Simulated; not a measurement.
Reaction (formal exchange of groups at a B–Sb bond): `Cl[BH][SbH2]` + `CCl` → `ClBCCl` + `[SbH3]`

Gas-phase electronic energies from the program, PBE0-D4/def2-TZVP geometries. CCSD(T)/CBS is the MP2 limit (def2-TZVPP, def2-QZVPP) plus CCSD(T) − MP2 in def2-TZVPP, frozen cores. This one scheme is used for every species. DFT in def2-TZVPP. HSE06 is defined as in plane-wave codes. def2 core potentials past Kr. For Sb outer-core shells are correlated without core-valence functions, which leaves a few kJ/mol of doubt a bond. Each species was taken in one conformer, which may not be the lowest.

```
             level  ΔE (kJ/mol)  difference from CCSD(T)/CBS
       LDA (SPW92)         -6.6                        -12.9
          HSE06-D4          2.4                         -3.9
          BHLYP-D4          0.0                         -6.3
           ωB97X-V         -0.4                         -6.7
               PBE          2.0                         -4.3
           r2SCAN0          0.5                         -5.8
             HSE06          2.6                         -3.7
RPA@PBE/def2-TZVPP         -0.5                         -6.8
       HF/def2-SVP         -7.5                        -13.8
     CCSD/def2-SVP         -8.5                        -14.8
  CCSD(T)/def2-SVP         -8.4                        -14.7
   CCSD/def2-TZVPP          0.4                         -5.9
     HF/def2-QZVPP          0.7                         -5.6
SCS-MP2/def2-QZVPP          5.9                         -0.4
      HF/CBS(def2)          0.8                         -5.5
    CCSD/CBS(def2)          6.2                         -0.1
       CCSD(T)/CBS          6.3                            0
```

What do rigid-rotor, harmonic-oscillator terms from PBE0-D4/def2-TZVP frequencies (298.15 K, 1 bar) make of the CCSD(T)/CBS value? (An estimate is asked.)

The program gave: ΔZPE = -8.2 kJ/mol, ΔH = -2.1 kJ/mol, ΔS = -7 J/(mol·K), ΔG = -0.1 kJ/mol.

Largest T1 diagnostic among the species: 0.015.

At CCSD(T), def2-SVP lies −14.7 kJ/mol from the extrapolated value and def2-TZVPP −5.8 kJ/mol. Leaving LDA and LC-ωPBE aside and taking each functional with its dispersion term where it has one, the values, not all of them listed here, spread over 12.9 kJ/mol, from B97M-V to PBE-QIDH. LDA lies −8.6 kJ/mol from PBE without D4.

CCSD(T)/CBS has its own doubt, a few kJ/mol and more with outer-core shells, so smaller differences from it don't rank the levels.

Wall times of runs on species here (4 to 7 atoms): CCSD(T)/def2-SVP single point (4 runs), 0.3 to 1.9 s each; HSE06-D4/def2-TZVPP single point, 1.6 s; LC-wPBE/def2-TZVPP single point (2 runs), 1.9 to 2.6 s each; MP2/def2-QZVPP single point (2 runs), 8 to 15 s each; CCSD(T)/def2-QZVPP single point (2 runs), 8.5 to 28 s each; PBE0-D4/def2-TZVP vibrational analysis (4 runs), 3.5 to 95 s each. They ran on 2 threads of Arm Neoverse V1 or Arm Neoverse V2 (where recorded). Some hosts were shared with other jobs. The program was a development build.
